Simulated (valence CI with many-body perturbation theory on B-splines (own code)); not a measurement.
The numbers below are computed, except where a source is named.
# From CI to CI+MBPT in Md61+

Method: configuration interaction combined with many-body perturbation theory (CI+MBPT): four valence electrons over a frozen Dirac-Fock core [Kr], radial functions for each j: 9 s, 9 p, 10 d, 8 f, 5 g, 3 h, 1 i, with the one-electron correlation potential Σ1, the two-electron term Σ2, the three-electron term Σ3, Breit, model QED; selected CI, second order for the rest (own B-spline code, finite nucleus).

No measured spectrum was set against this ion. As an estimate, large intervals hold to a few tenths of a per cent, small ones and those within an open d or f shell to about a per cent. The list stops below the first excitations out of the core. Only levels of the ground parity were solved; by the run's estimate the other parity begins above the list, which can be wrong where configurations are misplaced.

Each rung adds one term. CI alone is the Dirac-Coulomb CI over the frozen core; QED comes last and gives the full result, which names the levels. Energies are above (4d3/2^4) J=0 on the same rung, in cm⁻¹.

Levels are named by their leading jj configuration (3d3/2^4 stands for four electrons in 3d with j = 3/2), which in mixed levels can hold well under half, so a name can repeat and another be missing. Letters in brackets count levels of one name in rising energy.

```tsv
Level	CI alone	Σ1	Σ2	Σ3	Breit	QED	Full
(4d3/2^3 4d5/2) J=1	719413	+1834	+1637	+601	-12065	+1713	713134
(4d3/2^3 4d5/2) J=4	789099	+1858	-1680	-294	-15908	+1716	774791
(4d3/2^3 4d5/2) J=2	804328	+1862	-1017	-35	-13716	+1727	793150
(4d3/2^3 4d5/2) J=3	819862	+1866	-2132	-387	-14025	+1723	806908
(4d3/2^2 4d5/2^2) J=2 [a]	1480090	+3657	+2604	+602	-24339	+3417	1466040
(4d3/2^2 4d5/2^2) J=0	1482310	+3664	+3983	-181	-23462	+3427	1469740
(4d3/2^2 4d5/2^2) J=4 [a]	1506050	+3685	+949	+319	-27264	+3431	1487170
(4d3/2^2 4d5/2^2) J=3 [a]	1512240	+3685	+865	-24	-25773	+3432	1494430
(4d3/2^2 4d5/2^2) J=5	1537190	+3696	-1251	-189	-29186	+3427	1513680
(4d3/2^2 4d5/2^2) J=6	1558450	+3709	-2664	-112	-31699	+3428	1531110
(4d3/2^2 4d5/2^2) J=1	1556990	+3691	+775	-268	-24915	+3435	1539710
(4d3/2^2 4d5/2^2) J=3 [b]	1570620	+3686	-679	-423	-26680	+3423	1549950
(4d3/2^2 4d5/2^2) J=4 [b]	1582520	+3701	-1239	-1231	-28545	+3432	1558640
(4d3/2^2 4d5/2^2) J=2 [b]	1585880	+3691	-295	-421	-26478	+3432	1565810
(4d3/2^2 4d5/2^2) J=2 [c]	1643350	+3681	+1999	-956	-24735	+3430	1626770
(4d3/2^2 4d5/2^2) J=4 [c]	1673960	+3700	-2425	-1039	-26621	+3435	1651010
(4d3/2^2 4d5/2^2) J=2 [d]	1738050	+3712	-1711	-1965	-24650	+3446	1716890
```

The middle columns are the shifts that each term adds.

**Question.** How does the ionisation energy move along the ladder, and which term matters most?

**Answer.** CI alone 4108.9, + Σ1 4112.1, + Σ2 4115.1, + Σ3 4115.0, + Breit 4110.7, + QED 4111.0 eV. The largest step is Breit, -4.3 eV. NIST lists 4109 ± 12 eV (theoretical).

The run behind this took 1.9 min (wall time) on one thread of Intel Xeon Platinum 8488C (Sapphire Rapids). The host was shared with other jobs, which can slow a run.
